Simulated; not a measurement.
Results at the PBE0-D4/def2-TZVP geometry: HOMO energy (ωB97M-V/def2-TZVPP) -8.72 eV; HOMO energy (PBE/def2-TZVPP) -5.43 eV; LUMO energy (PBE/def2-TZVPP) -0.22 eV.

Which molecule gave them?
A. `[F][Y]`
B. `CC1=CCCC1`
C. `S=C1SCCCS1`
D. `CC1CC=CC1`

B. The others give `[F][Y]`: -6.45, -4.17, -3.00; `S=C1SCCCS1`: -8.49, -5.20, -2.52; `CC1CC=CC1`: -9.05, -5.71, -0.44.

Wall-clock times of runs on species here: PBE0-D4/def2-TZVP vibrational analysis (4 runs), 9.5 s to 3.8 min each. They ran on 2 threads of AMD EPYC 7R13, plus one NVIDIA H100 GPU for 3 of the runs. Shared hosts and GPUs; development build.
